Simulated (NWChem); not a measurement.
|  | SMILES | formula | geometry optimised at |
|---|---|---|---|
| A | C=C1CCC1 | C5H8 | PBE0/def2-SVP |
| B | C1COC1 | C3H6O | PBE0/def2-SVP |
| C | CCC#N | C3H5N | PBE0/def2-SVP |
| D | Cl[Si](Cl)(C)Cl | CH3Cl3Si | PBE0/def2-SVP |

Task: Rank by dipole moment, lowest first, as NWChem gives it at B3LYP/3-21G. Flexible species stand in one conformer each, which need not be the lowest.

Result: A (0.47 D), B (2.11 D), D (3.05 D), C (3.67 D)
